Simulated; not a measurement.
Calculated with an electronic-structure code (gas phase, PBE0-D4/def2-TZVP geometries, no zero-point term in ΔE). CCSD(T)/CBS is the MP2 limit (def2-TZVPP, def2-QZVPP) plus CCSD(T) − MP2 in def2-TZVPP, frozen cores. This one scheme is used for every species. Functionals use def2-TZVPP. One conformer a species, not always the lowest.

`C[SiH2]B(N)F` + `FCS` → `C[SiH2]SCF` + `NBF`  (cleavage of the Si–B bond)

```
          level  ΔE (eV)
      r2SCAN-D4    -0.89
CCSD/def2-TZVPP    -0.86
```

Question: What does CCSD(T)/CBS give? (Best estimate.)

Answer: The calculation gave: -0.90 eV. The listed levels differ from it by 0.01, 0.04 eV.

Largest T1 diagnostic among the species: 0.012.

The D4 term adds −0.05 eV with B3LYP and −0.03 eV with PBE0; it sums over pairs of atoms, weighted by their polarisabilities, and B3LYP, whose exchange is more repulsive, gets the larger term. From PBE to PBE0 (25 % exact exchange), in def2-TZVPP and without D4, ΔE moves by −0.04 eV.

B3LYP here is the variant with VWN-RPA as its local correlation; programs differ in this.

CCSD(T)/CBS has its own doubt, a few kJ/mol and more with outer-core shells, so smaller differences from it don't rank the levels.

Wall times of runs on species here (6 to 12 atoms): PBE0-D4/def2-TZVPP single point (4 runs), 0.45 to 3.2 s each on 2 to 4 threads; CCSD(T)/def2-QZVPP single point, 2.8 min on 2 threads. They ran on various Arm Neoverse and Intel Xeon processors (where recorded). Some hosts were shared with other jobs. The program was a development build.
